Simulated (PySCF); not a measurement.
**How methods differ on the ionisation energy of Mt(64+)**

Mt(64+) [Kr] 4d9 [4d3/2^4 4d5/2^5, M_J = 5/2] → Mt(65+) [Kr] 4d8 [4d3/2^4 4d5/2^4, M_J = 4], as a difference of total energies. Calculation: PySCF 2.14, in an even-tempered Gaussian basis (15 s from 12 bohr⁻², ratio 2.8; 14 p from 16 bohr⁻², ratio 2.8; 9 d from 16 bohr⁻², ratio 2.8; 3 f from 65 bohr⁻², ratio 3); the two-component X2C-1e Hamiltonian. Correlated levels: [Ar] 3d10 frozen; the 86 highest virtual spinors dropped. "Screened" scales the spin-orbit matrix elements by Boettger's factors to mimic the two-electron term; Breit and QED terms are absent.

| method | ionisation energy (eV) |
| --- | --- |
| GHF (spin-free) | 4606.3 |
| GMP2 (spin-free) | 4606.8 |
| GHF (screened spin-orbit) | 4549.9 |
| GMP2 (screened spin-orbit) | 4550.3 |

Breit and QED terms and the two-electron picture change are absent.

The spin-free rows relax to the high-spin LS determinant and lack the spin-orbit shift.

The labels give the starting determinants; with spin-orbit coupling the two ends relaxed to ⟨J²⟩ = 8.75, ⟨L²⟩ = 6.55, ⟨S²⟩ = 1.30 and ⟨J²⟩ = 20.00, ⟨L²⟩ = 13.93, ⟨S²⟩ = 2.20.

For comparison: 4551 ± 24 eV (theoretical estimate listed by NIST; NIST Atomic Spectra Database, ionization energies).
